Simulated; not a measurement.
[Al(CN)4]- (AlC₄N₄⁻), relaxed as a singlet with RKS r2SCAN-D4/def2-SVPD, starting from the GFN2-xTB geometry. Force threshold 0.02 eV/Å.

Start:

```xyz
9

Al    0.002    0.003    0.002
C    -0.487    1.822   -0.674
N    -0.778    2.865   -1.075
C     1.919   -0.372   -0.428
N     3.027   -0.589   -0.674
C    -1.163   -1.364   -0.876
N    -1.838   -2.151   -1.385
C    -0.265   -0.079    1.983
N    -0.418   -0.135    3.127
```

```json
{"step": "1", "energy (eV)": "-16692.0063", "largest force component (eV/Å)": "1.697", "SCF passes": "19"}
{"step": "2", "energy (eV)": "-16692.0510", "largest force component (eV/Å)": "0.094", "SCF passes": "20"}
{"step": "3", "energy (eV)": "-16692.0528", "largest force component (eV/Å)": "0.010", "SCF passes": "21"}
```

Force components are those of the run's own axes.

End:

```xyz
9

Al    0.001    0.001    0.001
C    -0.483    1.798   -0.662
N    -0.774    2.854   -1.061
C     1.894   -0.370   -0.423
N     3.012   -0.589   -0.672
C    -1.147   -1.350   -0.869
N    -1.827   -2.145   -1.383
C    -0.261   -0.074    1.957
N    -0.415   -0.124    3.112
```

By distances, no bond broke or formed. The bond that changes most is Al1–C2, from 2.00 to 1.98 Å (atoms count from 1).

No frequencies were taken in this run, so the end may be a saddle point.

Run time 16 s (4 threads of Arm Neoverse N1 on a shared host).
